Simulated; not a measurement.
The seaborgium ion Sg+ inside a hard spherical wall (all orbitals vanish at R), configuration held at [Rn] 5f14 6d3 7s2 and not refilled when levels cross. Method: scalar-relativistic Kohn-Sham, PBE, spin-polarised, spherical densities, finite nucleus; open shells are filled with parallel spins first (spin-orbit coupling, left out, can overturn this in heavy ions); Fermi nuclear charge, rms radius 5.97 fm (estimated from 0.836 A^(1/3) + 0.57 fm); computed with a radial shooting solver on a logarithmic mesh with Libxc functionals. Eigenvalues in eV for spin up, with the zero of energy where the potential of the charges vanishes at infinity; a dash marks a level that is unbound or too diffuse for the functional's potential to be trusted. A positive occupied level is held by the wall or, in an anion where self-interaction has pushed it up, behind a barrier. The pressure on the wall is -dE/dV.

R (bohr)  E (hartree)  kinetic (hartree)    e(6p)    e(5f)    e(7s)    e(6d)  e(7p, empty)  e(7d, empty)  pressure (GPa)
free      -40454.1648          51249.172  -49.893  -38.953  -14.795  -12.561        -7.161             -               0
20        -40454.1648          51249.172  -49.893  -38.953  -14.795  -12.561        -7.161             -        < 0.0001
10        -40454.1648          51249.172  -49.891  -38.951  -14.794  -12.559        -7.144        -1.603        0.000895
8         -40454.1641          51249.182  -49.855  -38.914  -14.765  -12.528        -6.991        -0.302          0.0438
6         -40454.1458          51249.354  -49.353  -38.386  -14.306  -12.079        -5.683         4.443            1.97
5         -40454.0730          51249.865  -48.189  -37.131  -13.013  -10.977        -2.873        11.236            13.3
4         -40453.7263          51251.777  -45.100  -33.680   -8.342   -7.624         5.842        27.632             102
3.5       -40453.1763          51254.470  -42.002  -30.115   -2.140   -3.715        16.380        44.580             315
3         -40451.7974          51260.887  -36.440  -23.721   11.308    4.049        37.442        75.016            1130

Timing: 9 timed runs behind this needed 0.36 to 0.41 s of wall time each (median 0.38 s), on one thread (processor not recorded).
